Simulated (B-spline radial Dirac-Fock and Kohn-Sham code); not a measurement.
**X-ray form factors of polonium in several charge states**

Level of theory: Dirac-Fock densities; a B-spline atomic structure program.

Configurations: Po³²⁺ [Kr] 4d10 4f6; Po³³⁺ [Kr] 4d10 4f5; Po³⁵⁺ [Kr] 4d10 4f3; Po⁴⁰⁺ [Kr] 4d8. The first column is f₀ of Po³²⁺, the others are differences from it.

| s (Å⁻¹) | Po³²⁺ | Δ Po³³⁺ | Δ Po³⁵⁺ | Δ Po⁴⁰⁺ |
| --- | --- | --- | --- | --- |
| 0 | 52.000 | -1.000 | -3.000 | -8.000 |
| 0.05 | 51.919 | -0.996 | -2.989 | -7.972 |
| 0.1 | 51.676 | -0.985 | -2.956 | -7.889 |
| 0.15 | 51.275 | -0.966 | -2.901 | -7.753 |
| 0.2 | 50.722 | -0.940 | -2.826 | -7.566 |
| 0.25 | 50.024 | -0.907 | -2.732 | -7.332 |
| 0.3 | 49.191 | -0.869 | -2.621 | -7.054 |
| 0.35 | 48.234 | -0.825 | -2.495 | -6.738 |
| 0.4 | 47.165 | -0.778 | -2.357 | -6.390 |
| 0.45 | 45.999 | -0.727 | -2.209 | -6.015 |
| 0.5 | 44.750 | -0.673 | -2.054 | -5.619 |
| 0.6 | 42.062 | -0.563 | -1.731 | -4.789 |
| 0.7 | 39.219 | -0.453 | -1.407 | -3.948 |
| 0.8 | 36.334 | -0.350 | -1.100 | -3.137 |
| 0.9 | 33.506 | -0.257 | -0.823 | -2.391 |
| 1 | 30.815 | -0.178 | -0.582 | -1.733 |
| 1.1 | 28.319 | -0.113 | -0.382 | -1.175 |
| 1.2 | 26.058 | -0.062 | -0.224 | -0.722 |
| 1.4 | 22.291 | +0.002 | -0.016 | -0.111 |
| 1.6 | 19.479 | +0.030 | +0.081 | +0.186 |

Values without a named source are computed, but for edge energies of neutral atoms, which are taken from tables.
